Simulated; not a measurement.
Reactions of AlH7O2Si2, SMILES `O[SiH]([SiH3])[O][AlH2]`.

Calculated with an electronic-structure code (gas phase, PBE0-D4/def2-TZVP geometries, no zero-point term in ΔE). CCSD(T)/CBS is the MP2 limit (def2-TZVPP, def2-QZVPP) plus CCSD(T) − MP2 in def2-TZVPP, frozen cores. This one scheme is used for every species. def2 core potentials past Kr. For Sb, Te outer-core shells are correlated without core-valence functions, which leaves a few kJ/mol of doubt a bond. Each species was taken in one conformer, which may not be the lowest.

Question: Order these by ΔE at CCSD(T)/CBS, lowest first. (Estimate.)
A. `O[SiH]([SiH3])[O][AlH2]` + H₂Te → `O[SiH]([SiH3])[TeH]` + `[OH][AlH2]`
B. `O[SiH]([SiH3])[O][AlH2]` + `[NH2][AlH2]` → `[AlH2][NH][SiH3]` + `O[SiH2][O][AlH2]`
C. `O[SiH]([SiH3])[O][AlH2]` + `C=[CH][AlH][F]` → `C=[CH][Al]([F])[SiH3]` + `O[SiH2][O][AlH2]`
D. `O[SiH]([SiH3])[O][AlH2]` + `[OH][SbH2]` → `O[SiH2][O][AlH2]` + `[OH][SbH][SiH3]`
E. `O[SiH]([SiH3])[O][AlH2]` + `OC1([SiH3])CC1` → `O[C]1([AlH2])CC1` + `O[SiH]([SiH3])O[SiH3]`
F. `O[SiH]([SiH3])[O][AlH2]` + `N[SiH2]S` → `N[SiH2][S][AlH2]` + `O[SiH](O)[SiH3]`

Answer: B (-0.65 eV), D (-0.43 eV), C (-0.18 eV), F (+0.32 eV), A (+0.56 eV), E (+0.67 eV).

Largest T1 diagnostic: 0.014, for `[OH][SbH][SiH3]`.

Wall-clock times of runs on species here: PBE0-D4/def2-TZVP vibrational analysis (14 runs), 1.5 s to 3.6 min each. They ran on 2 to 4 threads of AMD EPYC 7R13 or Arm Neoverse V1 (where recorded), plus one NVIDIA H100 GPU for 2 of the runs. Some shared hosts and GPUs; development build.
